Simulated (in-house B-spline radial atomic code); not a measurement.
The outermost shell (largest non-relativistic mean radius) with and without relativity; Dirac values are averaged over j. Computed with an all-electron radial atomic-structure program (B-spline basis): non-relativistic Hartree-Fock and Dirac-Hartree-Fock, averages of the configuration (point nuclei without relativity, finite nuclei with it).

For ions that NIST doesn't list, the configuration is carried over from the isoelectronic series.

```tsv
ion	configuration	outermost shell	radius non-relativistic (bohr)	radius Dirac (bohr)	radius change (%)	level non-relativistic (eV)	level Dirac (eV)
Zn+	[Ar] 3d10 4s1	4s	2.5663	2.5256	-1.5885	-16.645	-16.946
Cd+	[Kr] 4d10 5s1	5s	2.8981	2.7773	-4.1713	-14.921	-15.69
Hg+	[Xe] 4f14 5d10 6s1	6s	3.0007	2.6127	-12.931	-14.558	-17.384
Cn+	[Rn] 5f14 6d10 7s1	7s	3.2944	2.3741	-27.937	-13.290	-21.268
```

Cost: 8 timed runs behind this took 0.07 to 3 s of wall time each (median 0.78 s), on one thread (processor not recorded).
